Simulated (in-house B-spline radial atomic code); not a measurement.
Checks on a self-consistent run for At⁴⁺, [Xe] 4f14 5d10 6s2 8s1. Computed with a radial B-spline atomic code at the basis-set limit: Dirac-Hartree-Fock, average of configuration, Fermi nucleus of rms radius 5.53912 fm.

```csv
orbital,q,ε (Eh),<1/r>,<r²>,small-component weight
1s1/2,2,-3543.92154,107.136,0.00032527,0.10609
2s1/2,2,-649.69557,26.6754,0.00485151,0.024652
2p1/2,2,-623.74121,26.5829,0.00340418,0.024716
2p3/2,4,-528.05689,20.7913,0.00457677,0.021518
3s1/2,2,-162.67192,9.77948,0.0313273,0.0083688
3p1/2,2,-150.98180,9.67526,0.0284427,0.0083013
3p3/2,4,-129.15361,8.16182,0.0346599,0.0073816
3d3/2,4,-110.34113,8.0435,0.0263813,0.0072374
3d5/2,6,-105.79076,7.71463,0.02806,0.0069934
4s1/2,2,-41.23223,4.1513,0.148669,0.0029039
4p1/2,2,-36.06678,4.03906,0.15032,0.0028052
4p3/2,4,-30.54411,3.53785,0.178924,0.0024794
4d3/2,4,-22.17567,3.34249,0.183493,0.0022689
4d5/2,6,-21.13557,3.22803,0.193276,0.0021794
4f5/2,6,-10.16880,2.90799,0.202539,0.0018145
4f7/2,8,-9.92335,2.86474,0.208049,0.0017779
5s1/2,2,-9.63328,1.73863,0.708181,0.00079733
5p1/2,2,-7.70158,1.62165,0.797905,0.00071224
5p3/2,4,-6.57520,1.44445,0.95478,0.00061028
5d3/2,4,-3.70913,1.21162,1.32493,0.00044774
5d5/2,6,-3.55574,1.16822,1.40901,0.00042123
6s1/2,2,-2.46912,0.722309,3.62728,0.00018246
8s1/2,1,-0.62015,0.21291,41.7601,2.6806e-05
```

Electron-electron repulsion V_ee = 8202.8989 hartree.

**Question.** What total energy follows from the eigenvalues?

**Answer.** The eigenvalues count the repulsion twice, so E = Σqε - V_ee = -14702.365 - 8202.899 = -22905.264 hartree; the run printed -22905.264.

**Question.** Does the Dirac virial theorem hold?

**Answer.** For a point nucleus E = -2c²Σq·w, with w the small-component weight. Here Σq·w = 0.60954 and c = 137.0360, so the ratio E/(-2c²Σq·w) is 1.000547; the finite nucleus accounts for the departure from 1.

**Question.** What diamagnetic shielding (Lamb formula) and susceptibility (Langevin formula) do the radii give?

**Answer.** σ = (α²/3)Σq<1/r> = 683.62/(3·137.036²) = 12135 ppm, and χ = -0.79199×10⁻⁶·Σq<r²> = -60.39×10⁻⁶ cm³/mol with Σq<r²> = 76.254 bohr². Both are non-relativistic formulas without the paramagnetism of open shells; for so heavy an element the full relativistic shielding is larger by tens of per cent and can be twice as large.

Cost: the run behind this needed 1.6 s (wall time) on one thread (processor not recorded).
